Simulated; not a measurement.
System: CH$_{7}$BO, charge 0, singlet. CH7BO (SMILES BC.O).
B3LYP-D3(BJ)/def2-TZVP minimum from the program:
```xyz
10

B      0.6687    -0.2471    -0.2390
H      1.3241    -0.9747     0.4594
H      1.3130     0.5149    -0.9194
C     -0.6557    -0.8397    -0.8830
H     -1.2907    -0.0871    -1.3653
H     -1.2724    -1.3968    -0.1720
H     -0.3740    -1.5435    -1.6739
O      0.0628     0.8644     1.0173
H     -0.4400     1.5690     0.5869
H      0.8285     1.2770     1.4382
```
Charge 0, spin multiplicity 1.

Wanted: atomisation energy (electronic, to ground-state atoms), in kcal/mol. Radicals and triplets start from unrestricted determinants; spin-orbit coupling is neglected. CBS(X,Y): correlation extrapolated as X^-3, Hartree-Fock from the larger set. A bracket is a step between two methods taken in the basis named. Functionals run without relativity, which enters their misses. Double hybrids freeze cores in their MP2 part. 'core' is core correlation in cc-pwCVTZ, 'X2C' scalar relativity in cc-pVTZ-DK, both at CCSD(T). Where a partner has so few electrons that a lower coupled-cluster level is exact, that level stands in.

CCSD(T)/CBS(cc-pVTZ,cc-pVQZ) + [CCSDT(Q) - CCSD(T)]/cc-pVDZ + core + X2C gives 833.0 kcal/mol.

How far off this value is PBE/def2-TZVPD, in which direction, and which of these levels come nearer: r2SCAN/def2-TZVPD, B3LYP/def2-TZVPD, PBE0/def2-TZVPD, wB97M-V/def2-TZVPD, B2PLYP/def2-TZVPD, CCSD(T)/CBS(cc-pVTZ,cc-pVQZ) + core + X2C?

PBE gives 834.9 kcal/mol, 1.9 kcal/mol above it. Differences of the others: r2SCAN/def2-TZVPD -2.6; B3LYP/def2-TZVPD -6.4; PBE0/def2-TZVPD -8.0; wB97M-V/def2-TZVPD -1.0; B2PLYP/def2-TZVPD -13.2; CCSD(T)/CBS(cc-pVTZ,cc-pVQZ) + core + X2C -0.5 kcal/mol. Nearer than PBE: wB97M-V/def2-TZVPD, CCSD(T)/CBS(cc-pVTZ,cc-pVQZ) + core + X2C.
